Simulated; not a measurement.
All-electron atom: Pu V in [Rn] 5f4 (the NIST ground configuration). All-electron calculation, Dirac Kohn-Sham, PBE, spin-unpolarised, spherical densities, finite nucleus; open shells fill j = l - 1/2 first; Fermi nuclear charge, rms radius 5.8948 fm. Program: a radial shooting solver on a logarithmic mesh with Libxc functionals.

Normalised radial functions P(r) = r R(r) (large component), r in bohr:

r,5d3/2,5d5/2,6p3/2
0.002004,0.0004,0.0001,0.0049
0.002673,0.0007,0.0003,0.0081
0.003594,0.0014,0.0006,0.0135
0.004831,0.0028,0.0014,0.0221
0.006444,0.0054,0.0032,0.0351
0.008664,0.0109,0.0071,0.0548
0.01156,0.0213,0.0150,0.0813
0.01554,0.0417,0.0315,0.1152
0.02089,0.0794,0.0635,0.1502
0.02786,0.1418,0.1192,0.1719
0.03745,0.2406,0.2110,0.1581
0.04996,0.3650,0.3328,0.0852
0.06716,0.4823,0.4580,-0.0531
0.0903,0.4964,0.4963,-0.1980
0.1204,0.2983,0.3340,-0.2267
0.1619,-0.1473,-0.0837,-0.0465
0.216,-0.6057,-0.5542,0.2346
0.2904,-0.6796,-0.6902,0.3160
0.3904,-0.1084,-0.1895,-0.0075
0.5207,0.7505,0.6549,-0.4224
0.7,1.2719,1.2303,-0.4025
0.9337,1.1181,1.1411,0.1527
1.255,0.6089,0.6544,0.7591
1.688,0.2068,0.2357,0.9007
2.251,0.0428,0.0523,0.6114
3.026,0.0043,0.0058,0.2466
4.036,0.0002,0.0003,0.0573
5.427,0.0000,0.0000,0.0059

5d3/2: eigenvalue -154.35 eV, 2 radial nodes at r = 0.149, 0.405 bohr, <r> = 0.824 bohr, 90 % of the charge inside 1.20 bohr. 5d5/2: eigenvalue -144.85 eV, 2 radial nodes at r = 0.154, 0.418 bohr, <r> = 0.851 bohr, 90 % of the charge inside 1.24 bohr. 6p3/2: eigenvalue -57.790 eV, 4 radial nodes at r = 0.0606, 0.170, 0.389, 0.874 bohr, <r> = 1.72 bohr, 90 % of the charge inside 2.45 bohr.

Cost: the run behind this took 0.21 s (wall time) on one thread (processor not recorded).
